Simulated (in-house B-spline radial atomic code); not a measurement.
Orbital energies and mean radii along the 43-electron series, configuration [Kr] 4d7. The effective charge is n√(-2ε), a non-relativistic measure. Computed with a B-spline radial code for spherical atoms: Dirac-Hartree-Fock, average of the configuration, finite nuclei.

For ions that NIST doesn't list, the configuration is carried over from the isoelectronic series.

| ion | Z | energy of 4d3/2 (Eh) | mean radius of 4d3/2 (bohr) | energy of 3p3/2 (Eh) | mean radius of 3p3/2 (bohr) | effective charge of 4d3/2 |
| --- | --- | --- | --- | --- | --- | --- |
| Lr60+ | 103 | -150.79 | 0.26164 | -338.16 | 0.13386 | 69.464 |
| Rf61+ | 104 | -155.38 | 0.258 | -347.29 | 0.13224 | 70.514 |
| Db62+ | 105 | -160.05 | 0.25445 | -356.56 | 0.13065 | 71.566 |
| Sg63+ | 106 | -164.79 | 0.25099 | -365.96 | 0.12909 | 72.618 |
| Bh64+ | 107 | -169.6 | 0.24762 | -375.49 | 0.12757 | 73.67 |
| Hs65+ | 108 | -174.49 | 0.24433 | -385.15 | 0.12607 | 74.723 |
| Mt66+ | 109 | -179.44 | 0.24111 | -394.94 | 0.12461 | 75.777 |
| Ds67+ | 110 | -184.47 | 0.23797 | -404.86 | 0.12317 | 76.832 |
| Rg68+ | 111 | -189.57 | 0.23491 | -414.92 | 0.12177 | 77.887 |
| Cn69+ | 112 | -194.75 | 0.23191 | -425.11 | 0.12039 | 78.943 |

Question: How does the screening of 4d3/2 change?

Answer: Z less the effective charge goes from 33.54 at Z = 103 to 33.06 at Z = 112.

Cost: 10 timed runs behind this took 0.56 to 1.3 s of wall time each (median 0.7 s), on one thread (processor not recorded).
